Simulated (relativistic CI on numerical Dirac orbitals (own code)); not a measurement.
Computed by Dirac-Coulomb-Breit CI, separate exchange-only KLI orbitals for each configuration, model QED (radiative potential, 1s self-energy scaled to tabulated hydrogen-like ionisation energies), unscaled Slater integrals (own radial code, finite nucleus).

The strongest absorption lines from the ground level of an ion, among the configurations computed and to levels below about 398 eV (vacuum wavelength in Å, gf): 31.348 (0.062), 32.426 (0.45), 32.717 (0.62), 32.792 (2.2), 33.520 (0.19), 33.623 (0.3), 33.659 (1.1), 33.774 (0.075).

Which ion is it?
A. Sg⁵⁸⁺
B. Cf⁵²⁺
C. No⁵⁴⁺
D. Cf⁵⁰⁺

D. Cf⁵⁰⁺ has 48 electrons and the ground level 4s²4p⁶4d¹⁰4f² ³H4; the strongest line goes to 4s²4p⁶4d⁹4f³ ³I°5. The pattern of lines fixes the number of electrons, and along that sequence the line energies rise steadily with the charge (about as its square where n changes within one kind of shell, about linearly where n is kept but much faster in heavy ions where fine structure, which grows about as Z⁴, sets the gap, and irregularly where shells cross), which fixes Z. Configurations outside the model, such as inner-shell arrays, can give stronger lines. At this charge energies of transitions that change n are usually good to better than 1 %, and those within a shell (Δn = 0) to a few per cent.

LS names give the leading component of a level, which can be under half, so a name can repeat, a term be missing and a line seem to break the LS rules.

Run time: the run behind this took 1.1 s on one thread (processor not recorded).
